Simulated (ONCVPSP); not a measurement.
# Before and after: ONCV potential for Lr

- Element: lawrencium (Lr)
- Generator: ONCVPSP 4.0.1
- Type: optimised norm-conserving Vanderbilt (ONCV)
- Functional: PBEsol
- Relativity: scalar-relativistic
- Frozen core: [Xe] 4f14 5d10
- Valence charge: 25
- Reference configuration: 5f14 6s2 6p6 7s1 (charge +2)
- Partial waves: 6s+7s: rc 1.80 bohr, ncon 4, nbas 8, qcut 5.3 1/bohr, 2 projectors; 6p: rc 2.40 bohr, ncon 4, nbas 7, qcut 6.6 1/bohr, 2 projectors, debl 0.8 Ha; d scattering state at 0.31 Ha: rc 2.45 bohr, ncon 5, nbas 9, qcut 3.7 1/bohr, 2 projectors, debl 1.1 Ha; 5f: rc 1.05 bohr, ncon 3, nbas 8, qcut 13.3 1/bohr, 2 projectors, debl 1.1 Ha
- Local potential: polynomial inside 0.80 bohr (lpopt 5, dvloc0 3 Ha)
- Core correction: Teter function, fcfact 4, rcfact 1.1

In the p channel the program set the typed energies aside and used -1.701, 0.050 Ha. In the d channel the program set the typed energies aside and used 0.050, 1.150 Ha.

Change: s: qcut 7.8; p: qcut 9.7; d: qcut 5.4; f: qcut 19.5.

Cutoffs: the cutoffs (Ha) at which the residual kinetic energy of the hardest occupied pseudo-wave falls to 1 and 0.1 mHa per electron; they do not see the model core or the augmentation charge, which bear on the density cutoff. Errors are all-electron minus pseudo energies relative to the spin-unpolarised reference configuration.

Task: What does the change do?

Result: The potential gets harder (79 Ha and 90 Ha → 106 Ha and 123 Ha); both files keep a bound ghost (d, p, s); the errors of the 3 common tests hardly move.

```tsv
quantity	base	changed
cutoff, loose	79 Ha	106 Ha
cutoff, tight	90 Ha	123 Ha
loose cutoff by channel	s 13 Ha, p 7.3 Ha, f 79 Ha	s 20 Ha, p 17 Ha, f 106 Ha
bound ghosts	s, p, d	s, p, d
GHOST(+) flags under 300 eV	s at 130.0 eV	s at 200.9 eV
tests with a reliable result	3 of 4	3 of 4
error for 5f14 6s2 6p6 7s2 7p1, meV [ΔE -18.70 eV]	+12	+12
error for 5f14 6s2 6p6 7s2, meV [ΔE -14.84 eV]	+9.0	+9.1
error for 5f14 6s2 6p6 7s0, meV [ΔE 21.79 eV]	-13	-13
s: phases at 1.83 bohr within 0.05 rad from the reference energy up to (Ha; the scan ends near 5)	4.1	to the end of the scan
p: phases at 2.43 bohr within 0.05 rad from the reference energy up to (Ha; the scan ends near 5)	4.4	4.8
d: phases at 2.49 bohr within 0.05 rad from the reference energy up to (Ha; the scan ends near 5)	to the end of the scan	to the end of the scan
f: phases at 1.07 bohr within 0.05 rad from the reference energy up to (Ha; the scan ends near 5)	to the end of the scan	to the end of the scan
rms error of d²Exc/dni dnj with the model core, mHa	2.62	2.52
```

 A true bound ghost makes a file unfit for plane-wave use even where its test errors are small: the radial tests pick states by their node count and pass the ghost by.

Of two timed runs behind this, the shorter took 5.8 s of wall time and the longer 6.1 s, on one thread (processor not recorded).
